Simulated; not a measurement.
**Molecular dynamics of ClH7SiSn**

Input file:

```yaml
crystal:
  periodic: [false, false, false]
  atoms:
    - { symbol: Sn, position_ang: [-0.795342, 1.076643, -0.570115] }
    - { symbol: Si, position_ang: [0.50438, -1.370654, 0.362954] }
    - { symbol: H, position_ang: [-0.078998, 1.959774, -1.840548] }
    - { symbol: H, position_ang: [-1.797568, 1.864591, 0.561603] }
    - { symbol: H, position_ang: [-1.700124, -0.234882, -1.280173] }
    - { symbol: H, position_ang: [0.8079, 0.357112, 0.591113] }
    - { symbol: Cl, position_ang: [1.423076, 1.892246, 1.009791] }
    - { symbol: H, position_ang: [1.653704, -1.712042, 1.249557] }
    - { symbol: H, position_ang: [0.740141, -1.902331, -1.008679] }
    - { symbol: H, position_ang: [-0.757072, -1.930561, 0.924497] }
basis:
  gaussian: { orbitals: def2-SVP }
hamiltonian:
  xc: b3lyp
  dispersion: d4
md:
  timestep: 0.5
  n_steps: 78
  ensemble: nve
  temperature: 100.0
  initial_velocities: maxwell_boltzmann
  seed: 9010
```

Command:

```bash
$ dft run input.yaml --threads 2 --pin off --max-ram 3072MiB --backend cpu --events-out ev --progress --plain --runs-dir out
```

It starts at the highest image of a converged band, a first-order saddle point between two minima.

Output, in part (step lines, the closing report, with atoms numbered from 0):

```
md step     0: t =     0.00 fs  T =   100.0 K  F+E_penalty+E_count = -26340.43500104 eV  E_kin = 0.103408 eV  conserved = -26340.33159304 eV  (23 SCF iters)
md step     1: t =     0.50 fs  T =    99.0 K  F+E_penalty+E_count = -26340.43394287 eV  E_kin = 0.102354 eV  conserved = -26340.33158875 eV  (23 SCF iters)
md step     2: t =     1.00 fs  T =    95.9 K  F+E_penalty+E_count = -26340.43075546 eV  E_kin = 0.099193 eV  conserved = -26340.33156270 eV  (23 SCF iters)
md step     3: t =     1.50 fs  T =    91.2 K  F+E_penalty+E_count = -26340.42587464 eV  E_kin = 0.094357 eV  conserved = -26340.33151807 eV  (23 SCF iters)
md step     4: t =     2.00 fs  T =    85.6 K  F+E_penalty+E_count = -26340.42002454 eV  E_kin = 0.088562 eV  conserved = -26340.33146219 eV  (23 SCF iters)
md step     5: t =     2.50 fs  T =    80.0 K  F+E_penalty+E_count = -26340.41409920 eV  E_kin = 0.082693 eV  conserved = -26340.33140591 eV  (23 SCF iters)
md step     6: t =     3.00 fs  T =    75.1 K  F+E_penalty+E_count = -26340.40899357 eV  E_kin = 0.077633 eV  conserved = -26340.33136080 eV  (23 SCF iters)
md step     7: t =     3.50 fs  T =    71.6 K  F+E_penalty+E_count = -26340.40542288 eV  E_kin = 0.074087 eV  conserved = -26340.33133632 eV  (22 SCF iters)
[... lines left out ...]
Total energy: -26341.38484926 eV, -968.0280383784 hartree
Atom 0 at    -0.819543     1.002360    -0.583647 Å, force    -0.522071    -0.102449    -0.495961 eV/Å
Atom 1 at     0.355932    -1.262950     0.250311 Å, force    -0.158590    -0.029346     0.278983 eV/Å
Atom 2 at     0.124590     2.026113    -1.613642 Å, force     0.057757    -0.290907     0.067123 eV/Å
Atom 3 at    -1.405808     2.016234     0.675627 Å, force     0.011775    -0.193561     0.132416 eV/Å
Atom 4 at    -2.266001     0.738495    -1.540201 Å, force     0.189745    -0.267183     0.100892 eV/Å
Atom 5 at     2.187839     0.713729     1.350201 Å, force    -1.340303     2.679571    -0.485991 eV/Å
Atom 6 at     1.571248     1.999660     1.111374 Å, force     1.937641    -2.246517     0.873517 eV/Å
Atom 7 at     1.367544    -0.828597     1.284736 Å, force    -0.170854    -0.141274     0.001441 eV/Å
Atom 8 at     1.193382    -2.019770    -0.732974 Å, force    -0.202463     0.144721    -0.188379 eV/Å
Atom 9 at    -0.558359    -2.274889     0.933156 Å, force     0.197363     0.446946    -0.284043 eV/Å
Dipole moment:     0.237095    -0.267327     0.120087 e Å
```

The steps, from the saved trajectory:

```csv
time (fs),T (K),potential energy less start (eV),conserved less start (meV/atom)
0,100,0.000,0.00
1,96,0.004,0.00
2,86,0.015,0.01
3,75,0.026,0.02
4,70,0.031,0.03
5,72,0.029,0.02
6,77,0.023,0.01
7,82,0.019,0.01
8,83,0.018,0.01
9,83,0.018,0.02
10,89,0.012,0.03
11,105,-0.004,0.04
12,136,-0.037,0.04
13,185,-0.087,0.04
14,250,-0.155,0.03
15,326,-0.233,0.00
16,396,-0.306,-0.07
17,428,-0.340,-0.15
18,396,-0.307,-0.10
19,348,-0.255,0.12
20,398,-0.306,0.13
21,547,-0.464,-0.13
22,664,-0.585,-0.23
23,680,-0.601,-0.13
24,635,-0.553,-0.02
25,595,-0.511,0.06
26,605,-0.521,0.09
27,687,-0.606,0.08
28,828,-0.753,-0.01
29,979,-0.910,-0.17
30,1050,-0.985,-0.29
31,1003,-0.935,-0.08
32,962,-0.889,0.22
33,1062,-0.995,-0.02
34,1196,-1.137,-0.28
35,1219,-1.160,-0.22
36,1143,-1.079,-0.07
37,1049,-0.981,0.03
38,998,-0.927,0.08
39,1019,-0.950,0.07
```

The run went to its last step. The conserved energy stayed within 0.29 meV per atom of its start (net change 0.073 meV per atom), so the integration is sound. The kinetic energy rose, since the run started high on the potential surface and went downhill. It ends in pieces (ClH + H6SiSn), so much of that is their flight and rotation, not heat. A run of 0.039 ps of so small a system gives no equilibrium averages. The orbitals stay closed-shell, which can raise the energy where a bond breaks towards radicals; this wasn't checked here.

Between its relaxed ends the band would form Sn1–Cl7, Si2–H6 and break Sn1–Si2, H6–Cl7. These pairs go: Sn1–Cl7 2.84 → 3.10 Å, Si2–H6 1.77 → 2.91 Å, Sn1–Si2 2.92 → 2.68 Å, H6–Cl7 1.71 → 1.45 Å. In the last frame they stand as before the step (other bonds may differ from the relaxed reactants and products). Also parted: Sn1–H6 2.11 → 3.59 Å. It ends as ClH + H6SiSn. Pairs count as bonded within 1.25 times the sum of covalent radii (0.12 Å more for H–H).

Last frame:

```xyz
10
Properties=species:S:1:pos:R:3
Sn -0.820 1.002 -0.584
Si 0.356 -1.263 0.250
H 0.125 2.026 -1.614
H -1.406 2.016 0.676
H -2.266 0.739 -1.540
H 2.188 0.714 1.350
Cl 1.571 2.000 1.111
H 1.367 -0.829 1.285
H 1.193 -2.020 -0.733
H -0.558 -2.275 0.933
```

The run took 8.5 min on 2 threads of AMD EPYC 7571 (shared host), peak memory 0.24 GiB.
